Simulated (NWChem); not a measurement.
|  | SMILES | formula | geometry optimised at |
|---|---|---|---|
| A | C(C)(Cl)C | C3H7Cl | PBE0/def2-SVP |
| B | ClC(Cl)=CF | C2HCl2F | PBE0/def2-SVP |
| C | FCBr | CH2BrF | PBE0/def2-SVP |
| D | C#CCC | C4H6 | PBE0/def2-SVP |

Problem. Rank by dipole moment, lowest first, as NWChem gives it at B3LYP/STO-3G.

Solution. D (0.61 D), C (1.47 D), B (1.88 D), A (2.38 D)
